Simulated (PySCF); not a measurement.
Sn(NH2)4.
Cartesian coordinates in Å at the PBE0-D3(BJ)/def2-SVP level; atoms count from 1:
```
atom  x, y, z in Å
Sn1    0.0019   -0.0089    0.0002
N2     0.1133    0.2462    2.0186
H3     0.6442   -0.4919    2.4778
H4    -0.8024    0.2810    2.4621
N5     1.9601   -0.2397   -0.5116
H6     2.5515    0.4857   -0.1089
H7     2.1119   -0.2319   -1.5184
N8    -0.8971    1.5462   -0.9595
H9    -0.4896    2.4472   -0.7160
H10   -1.8944    1.6014   -0.7583
N11   -1.1702   -1.5821   -0.5492
H12   -1.3090   -1.6253   -1.5577
H13   -0.7895   -2.4800   -0.2570
```

Computed at PBE0/pcSseg-1 (def2-TZVP on Sn) (PySCF, non-relativistic but for the core potentials past Kr), with Q(14N) = 0.02044 b: N2, 14N (I = 1): χzz = -4.096 MHz, η = 0.239.

**Question.** Find the zero-field quadrupole resonance frequencies of 14N at N2.

**Answer.** From ν± = (3/4)|χ|(1 ± η/3) and ν0 = |χ|η/2: ν+ 3.317 MHz, ν− 2.827 MHz, ν0 0.490 MHz (nitrogen bonded to Sn and 2 H).

In a crystal, neighbours and librations shift these lines. Geometry: PBE0-D3(BJ)/def2-SVP; no solvent, vibrations or thermal averaging. Atoms past krypton carry effective core potentials; spin–orbit coupling is left out. The basis is small and wasn't made for field gradients, so the couplings can be 20 % off.

These values come from a run that also computed NMR shieldings. On an Arm Neoverse V2 with one thread, shared host, this took 19 s (grids of density and orbitals included) and 0.88 GiB of memory at its peak.
